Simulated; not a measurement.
Telling isomers of BH8NSbSi+ apart by their spectra

These gas-phase data were calculated for one isomer of BH8NSbSi+ at B3LYP-D3(BJ)/def2-SVP (harmonic, unscaled wavenumbers; equilibrium rotational constants with average atomic masses):

* rotational constants: 5.583, 1.388, 1.165 GHz
* all wavenumbers above 1500 cm⁻¹: 3514, 3441, 2784, 2647, 2288, 2256, 1954, 1938, 1588

Candidates:

(1) `N[BH][SbH2+][SiH3]`, a singlet
(2) `B[NH2+][SiH2][SbH2]`, a singlet

Q: Assign the data to one candidate and say why.

A: Candidate (2). 2 modes lie between 2350 and 2900 cm⁻¹, one for each B–H bond, while (1) has 1.

The same quantities for all candidates:

```tsv
	rotational constants (GHz)	wavenumbers above 1500 cm⁻¹	E above the lowest, B3LYP-D3(BJ)/def2-SVP (kcal/mol)
(1)	5.814, 1.382, 1.2	3641, 3545, 2697, 2298, 2295, 2259, 2058, 2038, 1613	0.0
(2)	5.583, 1.388, 1.165	3514, 3441, 2784, 2647, 2288, 2256, 1954, 1938, 1588	3.3
```

Each candidate is one conformer. Atoms past krypton carry core potentials. Programs: an electronic-structure code.

Cost: 4 timed runs behind this (inputs of 12 atoms) took 65 s to 4.3 min of wall time each, on 2 threads of Intel Xeon Platinum 8375C (Ice Lake). The hosts were shared, and the program was a development build.
